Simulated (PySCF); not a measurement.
Computed with B3LYP-D3(BJ)/def2-TZVP // PBE-D3(BJ)/def2-SVP (PySCF 2.14.0). Gas-phase values, no solvent. One relaxed conformer stands for a flexible species; it need not be the lowest. B3LYP has the VWN-RPA correlation part, as in Gaussian. 

Reference species: [W(Cl)4(CH3)2] (neutral, multiplicity 1).

| Item | Result |
|---|---|
| HOMO | -8.16 eV |
| HOMO–LUMO gap | 3.49 eV |
| mean distance from the central atom to its bonded neighbours | 2.281 Å |

After one change: the HOMO hardly moves; the HOMO–LUMO gap falls by 0.43 eV; the mean distance from the central atom to its bonded neighbours increases by 0.020 Å.

### Question
What was changed between the two runs? The new species is one of these.
(A) [W(CH3)6]
(B) [W(Cl)5(CH3)]
(C) [W(Cl)6]
(D) [W(Cl)3(CH3)3]

### Answer
B, [W(Cl)5(CH3)]
